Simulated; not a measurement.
Values are calculated unless marked as measured or tabulated.
All-electron atom: the copper ion Cu3+ in [Ar] 3d7 4d1 (not the ground configuration). Level of theory: scalar-relativistic Kohn-Sham, PBE, spin-polarised, spherical densities, finite nucleus; open shells are filled with parallel spins first; Fermi nuclear charge, rms radius 3.8823 fm (a radial shooting solver on a logarithmic mesh with Libxc functionals).

X-ray form factor f0, the Fourier transform of the density (f0(0) = 26):

| sin(theta)/lambda (1/angstrom) | f0 (electrons) |
|---|---|
| 0.05 | 25.620 |
| 0.1 | 24.653 |
| 0.15 | 23.419 |
| 0.2 | 22.096 |
| 0.25 | 20.717 |
| 0.3 | 19.287 |
| 0.4 | 16.406 |
| 0.5 | 13.786 |
| 0.6 | 11.631 |
| 0.8 | 8.742 |
| 1 | 7.190 |
| 1.25 | 6.106 |
| 1.5 | 5.305 |
| 2 | 3.861 |

The run behind this took 0.19 s of wall time on one thread (processor not recorded).
